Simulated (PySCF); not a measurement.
Isomers of C6H16OSi2. Method: PBE0-D3(BJ)/def2-SVP geometry optimisation, gas phase (PySCF). Energies are electronic, without zero-point or thermal terms, for one conformer each. No frequencies were run at this level. Point groups hold within 0.08 Å.

Question: Order them by energy at this level, lowest first, and give relative energies in kcal/mol.
A. `[CH3:1][CH:2]([CH3:3])[Si@@H:4]1[CH2:5][CH2:6][Si@H:7]([CH3:8])[O:9]1` with C1–C2–Si4–C5 170°, C2–Si4–C5–C6 -144°, Si4–C5–C6–Si7 34°, C5–C6–Si7–C8 88°, C6–Si7–O9–Si4 12°
B. `[CH3:1][CH2:2][Si:3]([CH3:4])([CH3:5])[O:6][SiH:7]1[CH2:8][CH2:9]1` with C1–C2–Si3–C4 -64°, C2–Si3–O6–Si7 166°, Si3–O6–Si7–C8 14°

Answer: A (0.0), B (23.3).

As drawn, the higher has a three-membered ring, which the lower lacks.

```json
{"SMILES": "CC(C)[Si@@H]1CC[Si@H](C)O1", "E (Eh)": "-891.59412", "E rel (kcal/mol)": "0.0", "dipole (D)": "1.76", "point group": "C1", "A, B, C (MHz)": "2003, 719.4, 628.3"}
{"SMILES": "CC[Si](C)(C)O[SiH]1CC1", "E (Eh)": "-891.55699", "E rel (kcal/mol)": "23.3", "dipole (D)": "1.07", "point group": "C1", "A, B, C (MHz)": "2264, 596.3, 589.6"}
```

Question: How do the relative energies change in single points at PBE0/pcSseg-1 (no added dispersion term) on the same geometries?

Answer: 
```tsv
SMILES	PBE0-D3(BJ)/def2-SVP (kcal/mol)	PBE0/pcSseg-1 (kcal/mol)	shift
CC(C)[Si@@H]1CC[Si@H](C)O1	0.0	0.0	0.0
CC[Si](C)(C)O[SiH]1CC1	23.3	21.5	-1.8
```

Each column counts from its own lowest isomer. The order is unchanged; the largest shift is 1.8 kcal/mol.

Wall time of the runs with 25 atoms in the input: PBE0/pcSseg-1 NMR shielding (2 runs), 39 to 62 s each; PBE0-D3(BJ)/def2-SVP geometry optimisation (2 runs), 3.5 to 4.9 min each. They ran on one thread (processor not recorded). Each time covers all that its run computed.
